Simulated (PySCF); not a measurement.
**Electron correlation in In (indium, neutral)**

[Kr] 4d10 5s2 5d1, 2D determinant (an excited configuration). Calculation: PySCF 2.14, in aug-cc-pwCVTZ-DK3; scalar relativity by spin-free X2C-1e. Frozen: [Kr] 4d10; 3 electrons correlated.

| level | correlation energy (mhartree) |
| --- | --- |
| CCSD | -43.18 |
| (T) | -1.72 |
| CCSD(T) | -44.90 |

Diagnostics: T1 = 0.041, D1 = 0.0986, largest double amplitude 0.187.

The outer electron is Rydberg-like, and this basis confines it to a smaller radius and binds it less than a complete one would. T1 exceeds 0.03, a sign that the reference determinant is poor. A double-excitation amplitude exceeds 0.15, a sign of near-degeneracy.

Cost of the coupled-cluster step: roughly 60 core-seconds, for 3 correlated electrons.

Iterations:

```
CC2 = 0
CCSD nocc = (np.int64(2), np.int64(1)), nmo = (86, 86)
frozen orbitals [[0, 1, 2, 3, 4, 5, 6, 7, 8, 9, 10, 11, 12, 13, 14, 15, 16, 17, 18, 19, 20, 21, 22], [0, 1, 2, 3, 4, 5, 6, 7, 8, 9, 10, 11, 12, 13, 14, 15, 16, 17, 18, 19, 20, 21, 22]]
max_cycle = 100
direct = 0
conv_tol = 1e-08
conv_tol_normt = 1e-06
diis_space = 8
diis_start_cycle = 0
Init t2, MP2 energy = -0.0296707311078448
Init E_corr(UCCSD) = -0.0296707311355922
cycle = 1  E_corr(UCCSD) = -0.0362538995593793  dE = -0.00658316842  norm(t1,t2) = 0.0628861
cycle = 2  E_corr(UCCSD) = -0.0389489736968963  dE = -0.00269507414  norm(t1,t2) = 0.120901
cycle = 3  E_corr(UCCSD) = -0.0389499615682315  dE = -9.87871335e-07  norm(t1,t2) = 149.29
cycle = 4  E_corr(UCCSD) = -0.0420515378665117  dE = -0.0031015763  norm(t1,t2) = 0.0272893
cycle = 5  E_corr(UCCSD) = -0.0425149218597146  dE = -0.000463383993  norm(t1,t2) = 0.0161275
cycle = 6  E_corr(UCCSD) = -0.0427609047943711  dE = -0.000245982935  norm(t1,t2) = 0.233797
cycle = 7  E_corr(UCCSD) = -0.0432835487631031  dE = -0.000522643969  norm(t1,t2) = 0.0072563
cycle = 8  E_corr(UCCSD) = -0.0430934677882801  dE = 0.000190080975  norm(t1,t2) = 0.004527
cycle = 9  E_corr(UCCSD) = -0.0431910894808631  dE = -9.76216926e-05  norm(t1,t2) = 0.00280398
cycle = 10  E_corr(UCCSD) = -0.0431795404093334  dE = 1.15490715e-05  norm(t1,t2) = 0.000919494
cycle = 11  E_corr(UCCSD) = -0.043175775398363  dE = 3.76501097e-06  norm(t1,t2) = 0.00192269
cycle = 12  E_corr(UCCSD) = -0.0431785044096433  dE = -2.72901128e-06  norm(t1,t2) = 0.0031585
cycle = 13  E_corr(UCCSD) = -0.0431767803911103  dE = 1.72401853e-06  norm(t1,t2) = 0.00187308
cycle = 14  E_corr(UCCSD) = -0.0431765217267734  dE = 2.58664337e-07  norm(t1,t2) = 5.18309e-05
cycle = 15  E_corr(UCCSD) = -0.0431765615925293  dE = -3.98657559e-08  norm(t1,t2) = 5.18131e-05
cycle = 16  E_corr(UCCSD) = -0.0431765154027168  dE = 4.61898124e-08  norm(t1,t2) = 3.35131e-05
cycle = 17  E_corr(UCCSD) = -0.0431765136848252  dE = 1.71789161e-09  norm(t1,t2) = 9.22186e-06
cycle = 18  E_corr(UCCSD) = -0.0431765638695492  dE = -5.0184724e-08  norm(t1,t2) = 6.23202e-06
cycle = 19  E_corr(UCCSD) = -0.0431765834732777  dE = -1.96037285e-08  norm(t1,t2) = 5.56189e-06
cycle = 20  E_corr(UCCSD) = -0.0431765885404738  dE = -5.06719611e-09  norm(t1,t2) = 1.06236e-05
cycle = 21  E_corr(UCCSD) = -0.0431765834358588  dE = 5.10461503e-09  norm(t1,t2) = 1.47614e-05
cycle = 22  E_corr(UCCSD) = -0.0431765754669477  dE = 7.96891111e-09  norm(t1,t2) = 5.03669e-06
cycle = 23  E_corr(UCCSD) = -0.043176575754765  dE = -2.87817291e-10  norm(t1,t2) = 7.1909e-06
cycle = 24  E_corr(UCCSD) = -0.0431765733029579  dE = 2.45180706e-09  norm(t1,t2) = 7.82595e-06
cycle = 25  E_corr(UCCSD) = -0.0431765702252732  dE = 3.07768474e-09  norm(t1,t2) = 6.15033e-06
cycle = 26  E_corr(UCCSD) = -0.0431765554205759  dE = 1.48046973e-08  norm(t1,t2) = 6.65744e-06
cycle = 27  E_corr(UCCSD) = -0.0431765493136152  dE = 6.10696065e-09  norm(t1,t2) = 2.69691e-06
cycle = 28  E_corr(UCCSD) = -0.0431765479674434  dE = 1.34617179e-09  norm(t1,t2) = 6.00682e-07
UCCSD converged
E(UCCSD) = -5877.935701466457  E_corr = -0.04317654796744344
UCCSD(T) correction = -0.00171963912780951
```
